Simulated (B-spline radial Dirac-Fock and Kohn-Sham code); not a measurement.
Model: Dirac-Fock (average of configuration) total-energy differences with a finite nucleus, the Breit interaction including its frequency dependence, and self-energy and vacuum-polarisation corrections. Program: a radial atomic solver. The model has no electron correlation.

**Question.** Identify the element and charge state from the binding energies below (tabulated ground configuration; the least bound level is included).

```csv
level,binding energy (eV)
2p1/2,32083.8
2p3/2,25668.5
3p1/2,10932.6
3d3/2,8714.4
4s,5333.6
4p1/2,5128.3
4d,4261.7
```

**Answer.** No⁶³⁺: Z = 102 with 39 electrons, [Kr] 4d3.

**Question.** Identify the element and charge state from the binding energies below (tabulated ground configuration; the least bound level is included).

```
level  binding energy (eV)
    K              50255.1
   L2               7949.3
   N2                330.3
   N5                164.9
   O3                37.14
 O4,5                11.63
   P1                11.09
```

**Answer.** Gd⁺: Z = 64 with 63 electrons, [Xe] 4f7 5d1 6s1. The hydrogen-like estimate √(E/Ry) = 60.8 for the K level lies 3.2 below Z (screening lowers it, relativity raises it); the outermost level, at 11.09 eV, fixes the charge.

Values without a named source are computed, but for edge energies of neutral atoms, which are taken from tables.
